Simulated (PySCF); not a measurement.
Ionisation energy of Mt⁷¹⁺ by level of theory

Mt⁷¹⁺ [Kr] 4d2 (3F) → Mt⁷²⁺ [Kr] 4d1 (2D), as a difference of total energies. Calculation: PySCF 2.14, in an uncontracted even-tempered set (17 s from 13 bohr⁻², ratio 2.5; 14 p from 17 bohr⁻², ratio 2.5; 8 d from 17 bohr⁻², ratio 2.5; 4 f from 69 bohr⁻², ratio 2.7; 3 g from 100 bohr⁻², ratio 2.7); the spin-free X2C one-electron Hamiltonian (Gaussian nucleus). Correlated levels: outer shells: [Ar] 3d10 frozen; virtual orbitals above 40 to 60 times the deepest correlated orbital energy dropped. The calculations carry no spin-orbit coupling.

```csv
method,ionisation energy (eV)
UHF,5280.1
LDA,5281.4
PBE,5282.0
PBE0,5282.0
r2SCAN,5281.8
r2SCANh,5281.8
TPSS,5282.0
MP2 (outer shells),5279.7
SCS-MP2 (outer shells),5279.7
```

Spin-orbit coupling is strong in these open shells (close to jj coupling). The scalar numbers leave it out and a first-order estimate fails, so it can dominate the gap to the real levels.

Breit and QED terms and the two-electron picture change are absent.

For comparison: 5360 ± 60 eV (theoretical estimate listed by NIST; NIST Atomic Spectra Database, ionization energies).
